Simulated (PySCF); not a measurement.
H$_{2}$AlO$_{2}$ (SMILES [OH][Al+][OH]), charge +1, singlet, geometry from GFN2-xTB (such geometries of metal compounds can be far from the true shape); B3LYP/6-31G, COSMO(acetonitrile) (PySCF).

PySCF was given this input:
```python
from pyscf import gto, scf, dft, solvent

mol = gto.Mole()
mol.atom = '''
    Al    0.001465    0.023031    0.006856
    O     1.183215    0.178497   -1.070694
    H     1.855245    0.693747   -1.530383
    O    -1.190777   -0.297418    1.035295
    H    -1.813787   -0.041783    1.724448
'''
mol.basis = '6-31g'
mol.charge = 1
mol.spin = 0
mol.verbose = 4
mol.build()

mf = dft.RKS(mol)
mf.xc = 'b3lyp'
mf = mf.PCM()
mf.with_solvent.method = 'COSMO'
mf.with_solvent.eps = 35.688
mf.kernel()
```

It wrote (shortened):

```
PySCF version 2.14.0

[INPUT] verbose = 4
[INPUT] num. atoms = 5
[INPUT] num. electrons = 30
[INPUT] charge = 1
[INPUT] spin (= nelec alpha-beta = 2S) = 0
[INPUT] symmetry False subgroup None
[INPUT] Mole.unit = angstrom
[INPUT] Symbol           X                Y                Z      unit          X                Y                Z       unit  Magmom
[INPUT]  1 Al     0.001465000000   0.023031000000   0.006856000000 AA    0.002768448772   0.043522282375   0.012955962310 Bohr   0.0
[INPUT]  2 O      1.183215000000   0.178497000000  -1.070694000000 AA    2.235952296477   0.337310444056  -2.023318423215 Bohr   0.0
[INPUT]  3 H      1.855245000000   0.693747000000  -1.530383000000 AA    3.505904943969   1.310991829739  -2.892004735690 Bohr   0.0
[INPUT]  4 O     -1.190777000000  -0.297418000000   1.035295000000 AA   -2.250242405431  -0.562038564516   1.956424008132 Bohr   0.0
[INPUT]  5 H     -1.813787000000  -0.041783000000   1.724448000000 AA   -3.427560678296  -0.078958426663   3.258734436054 Bohr   0.0

nuclear repulsion = 95.5162900250708
number of shells = 21
number of NR pGTOs = 98
number of NR cGTOs = 35
basis = 6-31g
ecp = {}

******** <class 'pyscf.solvent._attach_solvent.PCMRKS'> ********
method = PCMRKS
initial guess = minao
damping factor = 0
level_shift factor = 0
DIIS = <class 'pyscf.scf.diis.CDIIS'>
diis_start_cycle = 1
diis_space = 8
diis_damp = 0
SCF conv_tol = 1e-09
SCF conv_tol_grad = None
SCF max_cycles = 50
direct_scf = True
direct_scf_tol = 1e-13
XC library pyscf.dft.libxc version 7.1.2
    S. Lehtola, C. Steigemann, M. J. T. Oliveira, and M. A. L. Marques,  SoftwareX 7, 1–5 (2018)
XC functionals = b3lyp
    P. J. Stephens, F. J. Devlin, C. F. Chabalowski, and M. J. Frisch,  J. Phys. Chem. 98, 11623 (1994)
radial grids:
    Treutler-Ahlrichs [JCP 102, 346 (1995); DOI:10.1063/1.469408] (M4) radial grids

becke partition: Becke, JCP 88, 2547 (1988); DOI:10.1063/1.454033
pruning grids: <function nwchem_prune>
grids dens level: 3
symmetrized grids: False
atomic radii adjust function: <function treutler_atomic_radii_adjust>
small_rho_cutoff = 0
******** <class 'pyscf.solvent.pcm.PCM'> (In testing) ********

WARN: PCM is an experimental feature. It is still in testing.
Features and APIs may be changed in the future.

lebedev_order = 29 (302 grids per sphere)
eps = 35.688
frozen = False
Set gradient conv threshold to 3.16228e-05
Initial guess from minao.
tot grids = 66960
PCM E_diel = -0.000512784127432207
Solvent Energy = -0.000512784127432207
init E= -394.334294378091
  HOMO = -0.45727800489405  LUMO = -0.143798283427404  gap/eV = 8.53022
PCM E_diel = -0.127441989951563
Solvent Energy = -0.127441989951563
cycle= 1 E= -393.688208993446  delta_E= 0.646  |g|= 1.07  |ddm|= 2.17
  HOMO = -0.182988848082996  LUMO = -0.0807649079155262  gap/eV = 2.78166
PCM E_diel = -0.103351345239048
Solvent Energy = -0.103351345239048
cycle= 2 E= -393.152766815756  delta_E= 0.535  |g|= 1.94  |ddm|= 1.84
  HOMO = -0.381212720638754  LUMO = -0.128905639187891  gap/eV = 6.86563
PCM E_diel = -0.115726328244667
Solvent Energy = -0.115726328244667
cycle= 3 E= -393.910680573924  delta_E= -0.758  |g|= 0.0555  |ddm|= 1.23
  HOMO = -0.371483897535545  LUMO = -0.127236266876279  gap/eV = 6.64632
PCM E_diel = -0.114462976801608
Solvent Energy = -0.114462976801608
cycle= 4 E= -393.911463042743  delta_E= -0.000782  |g|= 0.00473  |ddm|= 0.0643
  HOMO = -0.37166636694886  LUMO = -0.126600980138384  gap/eV = 6.66857
PCM E_diel = -0.114538127442514
Solvent Energy = -0.114538127442514
cycle= 5 E= -393.911468401114  delta_E= -5.36e-06  |g|= 0.00065  |ddm|= 0.00564
  HOMO = -0.371770279140869  LUMO = -0.126666540594593  gap/eV = 6.66961
PCM E_diel = -0.114537023186684
Solvent Energy = -0.114537023186684
cycle= 6 E= -393.911468466389  delta_E= -6.53e-08  |g|= 0.000229  |ddm|= 0.000456
  HOMO = -0.371775935443367  LUMO = -0.12666682402794  gap/eV = 6.66976
PCM E_diel = -0.114537440053327
Solvent Energy = -0.114537440053327
cycle= 7 E= -393.9114684751  delta_E= -8.71e-09  |g|= 8.07e-05  |ddm|= 0.000164
  HOMO = -0.371780962894017  LUMO = -0.126666096253128  gap/eV = 6.66992
PCM E_diel = -0.114537950558905
Solvent Energy = -0.114537950558905
cycle= 8 E= -393.911468476353  delta_E= -1.25e-09  |g|= 1.85e-06  |ddm|= 5.33e-05
  HOMO = -0.37178105233125  LUMO = -0.126665974707112  gap/eV = 6.66992
PCM E_diel = -0.114537970418367
Solvent Energy = -0.114537970418367
cycle= 9 E= -393.911468476354  delta_E= -7.96e-13  |g|= 1.16e-07  |ddm|= 2.22e-06
  HOMO = -0.371781018428429  LUMO = -0.126665969634057  gap/eV = 6.66992
PCM E_diel = -0.114537966899877
Solvent Energy = -0.114537966899877
Extra cycle  E= -393.911468476353  delta_E= 6.25e-13  |g|= 1.84e-07  |ddm|= 2.38e-07
converged SCF energy = -393.911468476353
```
